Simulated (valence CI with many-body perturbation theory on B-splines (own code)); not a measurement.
## Rf XXIV: calculated level list

Level of theory: configuration interaction combined with many-body perturbation theory (CI+MBPT): three valence electrons over a frozen Dirac-Fock core [Xe] 4f14 5d10, a basis of 7 s, 7 p, 7 d, 7 f, 4 g, 2 h functions for each j, with the one-electron correlation potential Σ1, the two-electron term Σ2, the three-electron term Σ3, Breit, model QED; selected CI, second order for the rest, scaled by the run's own slope (own B-spline code, finite nucleus).

No measured levels were compared; by estimate terms of the open shell hold to a few per cent of their energy, and close levels can change places; configurations with another count of f electrons can be misplaced by thousands of cm⁻¹. Excitations out of the core, of the other parity, are not computed and may begin above about 131 eV (a cautious bound); beyond it only levels of the ground parity were kept, without lifetimes. The start configuration was taken from a lighter ion of the sequence.

Levels 91 to 135 of 198, with energies above the lowest level, (5f5/2 6s^2) J=5/2. "Leading %" is the weight of the configuration and term that name the level; weights of strongly mixed levels are sums over their largest components and can fall short. In the jj column 3d3/2^4 stands for four electrons in 3d with j = 3/2.

```tsv
No.	Configuration	Term	J	E (cm⁻¹)	Leading %	Second component	Leading jj
91	5f²6p	⁴P°	1/2	439840	46	30 % 5f²6p ⁴D°	5f5/2 5f7/2 6p1/2 (100 %)
92	5f²6p	²F°	5/2	441970	29	18 % 5f²6p ⁴D°	5f5/2 5f7/2 6p1/2 (94 %)
93	5f²6p	⁴D°	3/2	453830	40	26 % 5f²6p ²P°	5f5/2 5f7/2 6p1/2 (98 %)
94	5f²6p	²F°	7/2	458830	33	32 % 5f²6p ⁴D°	5f7/2^2 6p1/2 (99 %)
95	5f²6p	²H°	11/2	461550	44	30 % 5f²6p ²I°	5f7/2^2 6p1/2 (69 %)
96	5f²6p	²G°	9/2	464490	34	29 % 5f²6p ²H°	5f7/2^2 6p1/2 (99 %)
97	5f²6p	²I°	13/2	466630	35	34 % 5f²6p ²K°	5f7/2^2 6p1/2 (84 %)
98	5f²6p	²P°	3/2	480470	30	22 % 5f²6p ⁴P°	5f7/2^2 6p1/2 (96 %)
99	5f²6p	²F°	5/2	483400	36	30 % 5f²6p ²D°	5f7/2^2 6p1/2 (96 %)
100	5f²6p	²P°	1/2	524980	83	11 % 5f²6p ⁴D°	5f7/2^2 6p1/2 (92 %)
101	6s6p²	⁴P	1/2	549770	53	30 % 6s6p² ²S	6s 6p1/2^2 (99 %)
102	6s²6p	²P°	3/2	617300	99		6s^2 6p3/2 (99 %)
103	5f6p²	²F°	5/2	633780	39	31 % 5f6p² ⁴G°	5f5/2 6p1/2^2 (99 %)
104	5f6s6p	⁴F	7/2	660250	42	26 % 5f6s6p ⁴G	5f5/2 6s 6p3/2 (98 %)
105	5f6s6p	⁴F	5/2	661860	48	23 % 5f6s6p ⁴D	5f5/2 6s 6p3/2 (100 %)
106	5f6s6p	⁴D	3/2	668090	61	32 % 5f6s6p ⁴F	5f5/2 6s 6p3/2 (100 %)
107	5f6s6p	⁴G	9/2	672450	51	29 % 5f6s6p ²G	5f5/2 6s 6p3/2 (88 %)
108	5f6s6p	⁴D	1/2	673470	100		5f5/2 6s 6p3/2 (100 %)
109	5f6p²	²F°	7/2	678010	35	18 % 5f6p² ⁴D°	5f7/2 6p1/2^2 (99 %)
110	5f6s6p	²F	5/2	695210	63	24 % 5f6s6p ⁴D	5f5/2 6s 6p3/2 (82 %)
111	5f6s6p	⁴G	11/2	702350	100		5f7/2 6s 6p3/2 (100 %)
112	5f6s6p	²F	7/2	703270	45	26 % 5f6s6p ⁴D	5f7/2 6s 6p3/2 (92 %)
113	5f6s6p	²G	9/2	705200	52	46 % 5f6s6p ⁴F	5f7/2 6s 6p3/2 (88 %)
114	5f6s6p	²G	7/2	707590	69	13 % 5f6s6p ⁴G	5f5/2 6s 6p3/2 (90 %)
115	5f6s6p	²D	3/2	710310	63	20 % 5f6s6p ⁴D	5f5/2 6s 6p3/2 (82 %)
116	5f6s6p	²F	5/2	715490	43	41 % 5f6s6p ²D	5f7/2 6s 6p3/2 (83 %)
117	5f6s6p	²D	3/2	728610	93	6 % 5f6s6p ⁴D	5f7/2 6s 6p3/2 (83 %)
118	5f6s6p	²F	7/2	738260	65	16 % 5f6s6p ²G	5f7/2 6s 6p3/2 (98 %)
119	5f²6p	⁴H°	7/2	742270	36	22 % 5f²6p ²G°	5f5/2^2 6p3/2 (99 %)
120	5f²6p	⁴H°	9/2	744420	33	29 % 5f²6p ²H°	5f5/2^2 6p3/2 (96 %)
121	5f6s6p	²G	9/2	745450	81	13 % 5f6s6p ⁴G	5f7/2 6s 6p3/2 (98 %)
122	5f6s6p	²D	5/2	750650	77	9 % 5f6s6p ⁴D	5f7/2 6s 6p3/2 (98 %)
123	5f²6p	⁴G°	5/2	754810	73	19 % 5f²6p ²F°	5f5/2^2 6p3/2 (99 %)
124	5f²6p	⁴I°	11/2	754940	33	31 % 5f²6p ²I°	5f5/2^2 6p3/2 (93 %)
125	5f²6p	⁴D°	1/2	756900	70	25 % 5f²6p ²P°	5f5/2^2 6p3/2 (96 %)
126	5f²6p	⁴F°	3/2	757190	33	26 % 5f²6p ⁴D°	5f5/2^2 6p3/2 (94 %)
127	5f²6p	⁴G°	7/2	766750	28	22 % 5f²6p ²G°	5f5/2^2 6p3/2 (91 %)
128	5f²6p	⁴F°	5/2	768060	40	11 % 5f²6p ²D°	5f5/2^2 6p3/2 (85 %)
129	5f²6p	⁴G°	9/2	779200	40	30 % 5f²6p ²H°	5f5/2 5f7/2 6p3/2 (99 %)
130	5f²6p	⁴H°	11/2	780250	34	32 % 5f²6p ²H°	5f5/2 5f7/2 6p3/2 (96 %)
131	5f²6p	⁴I°	13/2	785390	67	17 % 5f²6p ⁴H°	5f5/2 5f7/2 6p3/2 (96 %)
132	5f²6p	⁴D°	3/2	788860	58	36 % 5f²6p ²D°	5f5/2 5f7/2 6p3/2 (93 %)
133	5f²6p	⁴G°	7/2	789150	39	26 % 5f²6p ⁴F°	5f5/2 5f7/2 6p3/2 (99 %)
134	5f²6p	⁴G°	11/2	790560	39	29 % 5f²6p ²I°	5f5/2 5f7/2 6p3/2 (90 %)
135	5f²6p	²G°	7/2	791160	34	30 % 5f²6p ²F°	5f5/2 5f7/2 6p3/2 (95 %)
```

Where two levels of one J and parity lie close, their mixing, g and order are uncertain.

Run time: the run behind this needed 4.4 min (wall time) on one thread of Intel Xeon at 2.3 GHz. The host was shared with other jobs.
